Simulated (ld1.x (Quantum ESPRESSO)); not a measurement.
## Building the TM potential for Ti (PBE, scalar-relativistic).

ld1.x (Quantum ESPRESSO) 7.5 input, shortened:

```
&input
   title='Ti', zed=22., rel=1, dft='PBE', iswitch=3,
   config='[Ar] 3d2 4s2 4p0'
 /
 &inputp
   pseudotype=2, tm=.true., lloc=-1, rcloc=1.50,
   nlcc=.true., rcore=0.70
 /
3
4S  1  0   2.00   0.00  3.00  3.00  0.0
3P  2  1   6.00   0.00  1.25  1.25  0.0
3D  3  2   2.00   0.00  1.80  1.80  0.0
 &test
   configts(1)='3p6 3d2 4s2 4p0'
 /
```

All-electron outer shells of the reference configuration (PBE, scalar-relativistic, ld1.x):

```csv
shell,level (eV),outermost node (bohr),outermost maximum (bohr)
2p,-444.26,–,0.22
3s,-62.63,0.40,0.87
3p,-38.86,0.37,0.90
4s,-4.47,1.24,2.92
3d,-4.26,–,0.98
4p,-1.47,1.39,3.80
```

(1) Estimate the cutoffs (Ry, on a coarse ladder) from which the occupation-weighted sum of valence levels, in a spherical-Bessel basis at the reference potential, stays within 10 and 1 mRy of its value at 400 Ry.

(2) What does a ghost test show?

(3) Tests: 3p6 3d2 4s1 4p0; 3p6 3d2 4s0 4p0; 3p6 3d1 4s0 4p0; 3p6 3d2 4s1.5 4p0; 3p5 3d2 4s2 4p0; 3p6 3d1 4s2 4p0; 3p6 3d2.5 4s1.5 4p0. Which has the largest error in its energy relative to the reference configuration, and how large is it?

## Answers

(1) 70 Ry and 90 Ry.

(2) Ghost state, extra bound levels that the all-electron valence spectrum of the same l lacks: s at -52.5 eV. A true bound ghost makes a file unfit for plane-wave use.

(3) 3p5 3d2 4s2 4p0, with -200 meV (all-electron minus pseudo) on +45.56 eV.

Timing: the run behind this needed 1.6 s (wall time) on one thread (processor not recorded).
